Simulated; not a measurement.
Coupled-cluster diagnostics for (Me2Al-mu-Cl)2 (C₄H₁₂Al₂Cl₂).

Geometry of the singlet (r2SCAN-D4/def2-SVP):

```
atom   x (Å)   y (Å)   z (Å)
 Al1  -0.462  -1.456  -0.639
  C2  -0.552  -2.936   0.619
  C3  -0.846  -1.473  -2.545
 Cl4   1.576  -0.359  -0.321
 Al5   0.461   1.458   0.635
  C6   0.553   2.947  -0.612
  C7   0.845   1.461   2.541
 Cl8  -1.578   0.366   0.307
  H9  -1.568  -3.364   0.667
 H10  -0.277  -2.632   1.643
 H11   0.127  -3.756   0.328
 H12  -1.884  -1.790  -2.746
 H13  -0.711  -0.482  -3.008
 H14  -0.187  -2.177  -3.083
 H15   1.567   3.381  -0.650
 H16  -0.133   3.761  -0.320
 H17   0.286   2.649  -1.640
 H18   1.889   1.756   2.742
 H19   0.201   2.175   3.083
 H20   0.692   0.470   3.000
```

Correlated methods freeze 24 core orbitals.

Question: Estimate the CCSD(T) correlation energy, the shares of MP2 and (T), T1 and the reference's ⟨S²⟩ for: charge 0, singlet, own geometry in def2-SVP; and the rough time on 2 threads of AMD EPYC 7R13 on a shared host and a share (18 GiB) of an NVIDIA H100 80GB HBM3.

Answer: 
```
                          state     basis  correlation (eV)  MP2 share (%)  (T) share (%)     T1  ⟨S²⟩ (pure)  wall time
charge 0, singlet, own geometry  def2-SVP           -30.353           88.5            2.5  0.008  0.00 (0.00)      2.1 s
```
Customary marks for T1 are 0.02 (closed shells), 0.045 (open shells) and about 0.05 (3d metals). T1 stays under 0.02 throughout.
